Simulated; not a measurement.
# Match the barriers

Saddle point of CH₆GeO₂, closed shell (CH₆GeO₂ ([CH3][O][GeH2][OH]) → GeH₂O ([O][GeH2]) + CH₄O ([CH3][OH]) (still joined by a long Ge–O bond); bonds formed: O2–H5; bonds broken: O4–H5; bonds weakened to dative contacts: Ge1–O2), PBE0-D4/def2-TZVP structure:

Ge1  (-1.060, 1.182, -0.150)
O2  (0.551, 0.161, 0.474)
C3  (0.744, -1.226, 0.216)
O4  (0.119, 1.825, -1.173)
H5  (0.859, 0.807, -0.336)
H6  (-1.570, 1.924, 1.099)
H7  (-2.034, 0.076, -0.611)
H8  (0.390, -1.495, -0.783)
H9  (0.196, -1.798, 0.964)
H10  (1.807, -1.456, 0.300)
(Å)

Computed with an electronic-structure code (basis: def2-TZVPP, with def2-QZVPP for the basis limit); correlated methods freeze the cores. Filled d shells of the heavier atoms are correlated. The def2 sets are not built for correlating such inner shells, so the correlated values are less sure here. Extrapolation: Hartree–Fock as exp(−7.88 √X), correlation as X^−2.97. Four methods, as single points on the PBE0-D4 structures, gave these electronic barriers from the start structure: 170.4, 183.4, 195.6, 251.6 kJ/mol.

Question: The methods were, in alphabetical order, BLYP-D4, CCSD(T), HF, r2SCAN-D4. Which gave which? (Judge from chemistry; the calculation decides.)

Answer: Computed: BLYP-D4 170.4; r2SCAN-D4 183.4; CCSD(T) 195.6; HF 251.6 kJ/mol. For comparison, CCSD(T) at an estimated basis limit (MP2 extrapolated from triple and quadruple zeta, plus CCSD(T) − MP2 in triple zeta) gives 192.3 kJ/mol.

No T1 diagnostic of these runs exceeds 0.017.

Labels in which every atom is bracketed show which atoms are joined, not bond orders.

For scale, one of the runs: CCSD(T)/def2-TZVPP, 225 basis functions, launched by `dft run in.yaml --threads 4 --pin off --events-out ev --progress --plain --max-ram 9574MiB`. Hardware: 4 CPU threads of an Intel Xeon, shared host. Wall time 3 min; peak host memory 3.9 GiB.
